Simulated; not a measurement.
Results at the PBE0-D4/def2-TZVP geometry: HOMO–LUMO gap (PBE/def2-TZVPP) 5.20 eV; HOMO energy (PBE/def2-TZVPP) -5.19 eV; size of the dipole moment (ωB97M-V/def2-TZVPP) 2.18 D.

Each molecule was computed in one conformer, which needn't be the lowest.

**Question.** Which molecule gave them?
A. `N[SiH2]OC=O`
B. `NCCN`
C. `[SiH3][CH2][Zn][GaH2]`
D. `C[CH]1[CH2][GaH]1`

**Answer.** B. The others give `N[SiH2]OC=O`: 5.16, -6.39, 3.14; `[SiH3][CH2][Zn][GaH2]`: 2.57, -5.69, 1.22; `C[CH]1[CH2][GaH]1`: 2.24, -4.43, 0.71.

Wall-clock times of runs on species here: PBE0-D4/def2-TZVP vibrational analysis (2 runs), 1.8 to 2.5 min each. They ran on 2 to 4 threads of AMD EPYC 7R13 or Arm Neoverse V1, plus one NVIDIA H100 GPU for one of the runs. Shared hosts and GPUs; development build.
